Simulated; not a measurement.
Reaction (ligand exchange at the Si–O bond): `C[O][Zn][O][SiH3]` + `BN[SiH2]C` → `BN([SiH3])[SiH2]C` + `C[O][Zn][OH]`

Calculated with an electronic-structure code (gas phase, PBE0-D4/def2-TZVP geometries, no zero-point term in ΔE). CCSD(T)/CBS adds triple-zeta CCSD(T) − MP2 to the extrapolated MP2 energy (def2 sets, frozen cores). This one scheme is used for every species. Functionals use def2-TZVPP. Scalar relativity is left out up to krypton. One conformer a species, not always the lowest.

| level | ΔE (kcal/mol) | difference from CCSD(T)/CBS |
| --- | --- | --- |
| PBE-D4 | 13.2 | -2.1 |
| revPBE-D4 | 12.4 | -2.9 |
| BLYP-D4 | 14.4 | -0.9 |
| r2SCANh-D4 | 15.9 | 0.6 |
| CAM-B3LYP-D4 | 16.8 | 1.5 |
| revPBE | 15.5 | 0.2 |
| BLYP | 17.3 | 2.0 |
| BHLYP | 19.3 | 4.0 |
| CAM-B3LYP | 18.2 | 2.9 |
| HF/def2-SVP | 23.4 | 8.1 |
| CCSD(T)/def2-SVP | 19.5 | 4.2 |
| HF/def2-TZVPP | 21.8 | 6.5 |
| MP2/def2-TZVPP | 15.3 | 0.0 |
| CCSD/def2-TZVPP | 16.7 | 1.4 |
| HF/def2-QZVPP | 21.9 | 6.6 |
| SCS-MP2/def2-QZVPP | 16.3 | 1.0 |
| CCSD(T)/CBS | 15.3 | 0 |

Largest T1 diagnostic among the species: 0.017.

At CCSD(T), def2-SVP lies +4.2 kcal/mol from the extrapolated value and def2-TZVPP +0.5 kcal/mol. From PBE to PBE0 (25 % exact exchange), in def2-TZVPP and without D4, ΔE moves by +1.2 kcal/mol.

CCSD(T)/CBS has its own doubt, a few kJ/mol, so smaller differences from it don't rank the levels.

Wall times of runs on species here: PBE0-D4/def2-TZVP vibrational analysis (4 runs), 61 s to 3.8 min each. They ran on 2 to 4 threads of AMD EPYC 7R13 or Arm Neoverse V1 (where recorded), plus one NVIDIA H100 GPU for 2 of the runs. Some shared hosts and GPUs; development build.
